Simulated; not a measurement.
Ta2+, configuration [Xe] 4f14 5d2.5 6d0.5 (fractional occupations, a model configuration). Calculated with a radial shooting solver on a logarithmic mesh with Libxc functionals: Dirac Kohn-Sham, PBE, spin-unpolarised, spherical densities, finite nucleus; open shells fill j = l - 1/2 first; Fermi nuclear charge, rms radius 5.3507 fm.

Radial electron density D(r) = 4 pi r^2 rho(r):

| r (bohr) | D(r) (e/bohr) |
|---|---|
| 0.003434 | 41.82 |
| 0.004767 | 59.99 |
| 0.006564 | 79.46 |
| 0.00904 | 95.91 |
| 0.01245 | 103.1 |
| 0.01728 | 98.52 |
| 0.0238 | 91.36 |
| 0.03278 | 99.18 |
| 0.04514 | 123.2 |
| 0.06266 | 131.6 |
| 0.08629 | 109.7 |
| 0.1188 | 106.6 |
| 0.1636 | 121.4 |
| 0.2272 | 86.08 |
| 0.3128 | 61.59 |
| 0.4308 | 73.27 |
| 0.5933 | 50.40 |
| 0.8236 | 23.62 |
| 1.134 | 14.27 |
| 1.562 | 6.926 |
| 2.151 | 2.087 |
| 2.986 | 0.4591 |
| 4.112 | 0.1584 |
| 5.663 | 0.1190 |
| 7.798 | 0.04083 |
| 10.83 | 0.003254 |

D(r) has 4 maxima, at r = 0.0128, 0.0574, 0.160, 0.427 bohr, and minima at 0.0248, 0.104, 0.301 bohr, inside which lie 2.01, 11.12, 29.78 electrons.

Run time: the calculation behind this took 0.18 s of wall time on one thread (processor not recorded).
